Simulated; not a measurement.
Compare A (`N=[C]1[CH2][GeH2]1`) with its isomer B (`[GeH3][N]1C=C1`).

Gas-phase electronic energies from the program, PBE0-D4/def2-TZVP geometries. CBS: MP2 limit from def2 TZ/QZ plus the TZ coupled-cluster correction, frozen cores. Functionals use def2-TZVPP. For Ge outer-core shells are correlated without core-valence functions, which leaves a few kJ/mol of doubt a bond. Scalar relativity is left out up to krypton. Each species was taken in one conformer, which may not be the lowest.

Task: Which isomer does CCSD(T)/CBS put lower? Give the gap. (Best estimate.)

Result: The calculation gave: A, by 37.4 kcal/mol.

Task: Give E(B) − E(A) in kcal/mol with HF/def2-TZVPP, PBE0-D4, MP2/def2-TZVPP, r2SCAN-D4, CCSD(T)/def2-TZVPP, B2PLYP, BLYP-D4. (Best estimate.)

Result: Computed: HF/def2-TZVPP 35.5, PBE0-D4 39.8, MP2/def2-TZVPP 37.1, r2SCAN-D4 39.8, CCSD(T)/def2-TZVPP 37.5, B2PLYP 37.7, BLYP-D4 37.6. None reverses the order clearly.

Task: Does the order hold for the free energy at 298.15 K (harmonic terms from PBE0-D4)? (An estimate is asked.)

Result: Computed: Yes: G(B) − G(A) = +34.0 kcal/mol, for one conformer each.

Largest T1 diagnostic: 0.013.

In def2-TZVPP, CCSD(T) changes the Hartree–Fock value by +2.0 kcal/mol (the triples alone add +0.0 kcal/mol) and MP2 changes it by +1.6 kcal/mol. Leaving LDA and LC-ωPBE aside and taking each functional with its dispersion term where it has one, the values, not all of them listed here, spread over 3.2 kcal/mol, from ωB97X-V to HSE06-D4. LDA lies +2.0 kcal/mol from PBE without D4.

Wall times of runs on species here (9 atoms): BLYP-D4/def2-TZVPP single point (2 runs), 2.2 to 2.3 s each; PBE0-D4/def2-TZVPP single point (2 runs), 3.1 to 3.2 s each; PBE0-D4/def2-TZVP relaxation (2 runs), 22 to 26 s each; PBE0-D4/def2-TZVP vibrational analysis (2 runs), 2.4 min each. They ran on 2 threads of AMD EPYC 7B13 or Arm Neoverse V2. The hosts were shared, so the times are rough. The program was a development build.
